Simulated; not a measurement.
Reactions of C2H6SSi (`[SiH3]CC=S`).

Program: an electronic-structure code. Geometries: PBE0-D4/def2-TZVP. ΔE: electronic, gas phase. CCSD(T)/CBS is the MP2 limit (def2-TZVPP, def2-QZVPP) plus CCSD(T) − MP2 in def2-TZVPP, frozen cores. This one scheme is used for every species. DFT in def2-TZVPP. B3LYP here is the variant with VWN-RPA as its local correlation; programs differ in this. For Ge, Mg outer-core shells are correlated without core-valence functions, which leaves a few kJ/mol of doubt a bond. Scalar relativity is left out up to krypton. One conformer a species, not always the lowest.

```
                                                             reaction  B3LYP-D4 (kcal/mol)  PBE-D4 (kcal/mol)  ωB97M-V (kcal/mol)  B2PLYP (kcal/mol)  CCSD(T)/CBS(def2) (kcal/mol)
          `[SiH3]CC=S` + `[OH][AlH2]` → `[OH][AlH][CH]=S` + `C[SiH3]`                 -5.5               -4.8                -6.4               -6.3                          -6.9
                  `[SiH3]CC=S` + `C=C(O)O` → `C=C(O)OC=S` + `C[SiH3]`                  2.6                2.0                 4.0                2.9                           5.3
    `[SiH3]CC=S` + `O[SiH2]S[SiH3]` → `O[SiH2]S[SiH2][SiH3]` + `CC=S`                 -0.3               -2.5                 0.9                0.7                          -0.1
                        `[SiH3]CC=S` + `BC=C` → `C=CBC[SiH3]` + `C=S`                 -6.4               -6.6                -7.7               -6.4                          -7.9
`[SiH3]CC=S` + `[SiH3][GeH2][CH2]S` → `[SiH3][GeH2][SiH3]` + `S=CCCS`                  1.0               -0.1                 1.5                1.0                           0.9
         `[SiH3]CC=S` + `[OH][Mg][SH]` → `[SiH3][O][Mg][SH]` + `CC=S`                -28.3              -24.8               -28.0              -29.7                         -29.1
        `[SiH3]CC=S` + `CO[SiH]1C=N1` → `C[SiH2]CC=S` + `O[SiH]1C=N1`                -23.5              -24.7               -25.3              -24.0                         -25.6
 `[SiH3]CC=S` + `[OH][GeH2][SiH3]` → `[SiH3][O][GeH2][SiH3]` + `CC=S`                -24.6              -20.1               -24.1              -25.3                         -24.6
  `[SiH3]CC=S` + `CN[SiH2][SiH2]N` → `N[SiH2][SiH2][SiH3]` + `CNCC=S`                 23.3               19.6                23.8               23.4                          22.7
        `[SiH3]CC=S` + `C[SiH2]C(F)F` → `FC(F)[SiH3]` + `C[SiH2]CC=S`                  0.3                0.3                 0.4                0.6                           0.4
```

Largest T1 diagnostic: 0.016, for `C=S`.

Wall-clock times of runs on species here (4 to 15 atoms): PBE-D4/def2-TZVPP single point (27 runs), 0.7 to 12 s each on 2 to 4 threads, plus one NVIDIA H100 GPU for one of the runs; B97M-V/def2-TZVPP single point (16 runs), 1.9 to 15 s each on 2 to 4 threads; PBE0-D4/def2-TZVP relaxation (27 runs), 2.9 s to 2.4 min each on 2 to 4 threads, plus one NVIDIA H100 GPU for one of the runs; CCSD(T)/def2-TZVPP single point (27 runs), 1.8 s to 16 min each on 2 to 4 threads, plus one NVIDIA H100 GPU for one of the runs. They ran on various AMD EPYC, Arm Neoverse and Intel Xeon processors (where recorded). Some hosts and some GPUs were shared, and the program was a development build.
